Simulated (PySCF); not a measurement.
iodine monochloride (ClI), singlet, geometry from GFN2-xTB (core potentials on I).

Input for PySCF:
```python
from pyscf import gto, scf, dft

mol = gto.M(
    atom='''
Cl   -0.00000000   -0.00000000   -1.74625450
I     0.00000000    0.00000000    0.56011937
''',
    basis='def2-svp',
    ecp={'I': 'def2-svp'},
    verbose=3,
)

mf = dft.RKS(mol)
mf.xc = 'wb97x'
mf.kernel()
```

### Question
Estimate the HOMO-LUMO gap that WB97X/def2-SVP run with PySCF returns for this input.

### Answer
8.84 eV

### Question
What is the computed nuclear repulsion energy (WB97X/def2-SVP)?

### Answer
97.5125 Eh
